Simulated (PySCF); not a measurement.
Species: C6H11NSi2.
Atom-mapped SMILES: `[SiH3:1][SiH2:2][NH:3][c:4]1[cH:5][cH:6][cH:7][cH:8][cH:9]1` (hydrogens: H10, H11, H12 on Si1; H13, H14 on Si2; H15 on N3; H16 on C5; H17 on C6; H18 on C7; H19 on C8; H20 on C9)

Structure optimised with GFN2-xTB, isolated species.

What internal coordinates does the optimisation give?

| bond | length (bohr) |
| --- | --- |
| Si1–Si2 | 4.372 |
| Si2–N3 | 3.284 |
| N3–C4 | 2.602 |
| C4–C5, C4–C9 | 2.637 |
| C5–C6, C8–C9 | 2.609 |
| C6–C7, C7–C8 | 2.617 |
| Si1–H10, Si1–H11, Si1–H12 | 2.772 |
| Si2–H13, Si2–H14 | 2.781 |
| N3–H15 | 1.906 |
| C5–H16, C9–H20 | 2.042 |
| C6–H17, C8–H19 | 2.042 |
| C7–H18 | 2.040 |

Bonds in one row agree within 0.02 bohr and their mean is given. A selection of angles:
| angle | degrees |
| --- | --- |
| Si1–Si2–N3 | 112.6 |
| Si2–N3–C4 | 128.8 |
| N3–C4–C5 | 121.4 |
| N3–C4–C9 | 120.2 |
| C5–C4–C9 | 118.4 |
| C4–C5–C6 | 120.5 |
| C5–C6–C7 | 120.7 |
| C6–C7–C8 | 119.2 |
| C7–C8–C9 | 120.4 |
| H15–N3–Si2 | 118.6 |
| H15–N3–C4 | 112.6 |

Torsions: Si1–Si2–N3–C4 62° (synclinal); Si2–N3–C4–C5 4° (synperiplanar). The mirror-image conformer, all signs reversed, is as good.

Of the pairs four or more bonds apart, Si2···H16 is among the closest relative to their van der Waals radii: 2.78 Å, 84 % of the sum of Bondi's values. The 6-membered ring C4–C5–C6–C7–C8–C9 has internal angles of 118.4° to 120.8° (sum 720°, against 720° for a flat polygon); it is planar, 0.00 Å rms from its mean plane, widest ring torsion 0°. Si1 (SiH3 silicon) is distorted tetrahedral (angles from 105.9° to 114.4°). N3 (silicon-bound nitrogen) is planar (angles 128.8°, 118.6° and 112.6°, sum 360.0°, 0.01 Å off the plane of its three neighbours). Si2 (SiH2 silicon) is distorted tetrahedral (angles from 100.7° to 114.0°).

Point group: C1 (no symmetry element, even within 0.4 Å). GFN2-xTB frequencies: not computed here. One conformer, not necessarily the lowest.

Run time: the PBE0/pcSseg-1 NMR shielding run behind this (20 atoms in its input) needed 37 s of wall time on one thread (processor not recorded).
